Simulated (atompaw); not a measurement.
**Plane-wave convergence, PAW (atompaw) potential for V**

atompaw 4.2.0.5 input, output lines left out:

```
V 23
GGA-PBESOL scalarrelativistic loggrid 1500 logderivrange -3 5 201
4 4 3 0 0 0
4 0 1
4 1 0
3 2 3
0 0 0
c
c
c
v
c
c
v
v
2
3.00 2.30 2.90 2.55
y
-0.1
n
y
0.3
n
y
1.2
n
custom rrkj gramschmidtortho sinc
bessel
3.00
3.00
3.00
3.00
1.25
1.25
```

The pseudo-atom Hamiltonian at the reference potential is diagonalised in spherical Bessel functions j_l(qr) that vanish at 20 bohr, with q² up to the cutoff. All-electron valence levels (Ry): 4s -0.8013, 4p -0.5003, 3d -0.9301.

Q: How do the lowest levels (Ry) of each channel move with the cutoff, and are there ghosts?

A:

```tsv
cutoff (Ry)	s #1	p #1	d #1	d #2	f #1	f #2	Σ f·Δε (mRy)
8	-0.8013	-0.5003	-0.2858	-0.0960	-0.0598	0.0359	1932.7
18	-0.8013	-0.5003	-0.4086	-0.1259	-0.0598	0.0359	1564.5
35	-0.8014	-0.5003	-0.7683	-0.1692	-0.0598	0.0359	485.4
50	-0.8014	-0.5003	-0.9139	-0.1793	-0.0598	0.0359	48.5
80	-0.8014	-0.5003	-0.9294	-0.1803	-0.0598	0.0359	2.1
120	-0.8014	-0.5003	-0.9300	-0.1803	-0.0598	0.0359	0.2
400	-0.8014	-0.5003	-0.9301	-0.1804	-0.0598	0.0359	0.0
```

Result: no extra level below or beside the all-electron valence levels (s, p, d, f tested); 10 mRy is reached at 60 Ry and 1 mRy at 100 Ry.

Timing: the atompaw run behind this took 1.8 s (wall time) on one thread (processor not recorded).
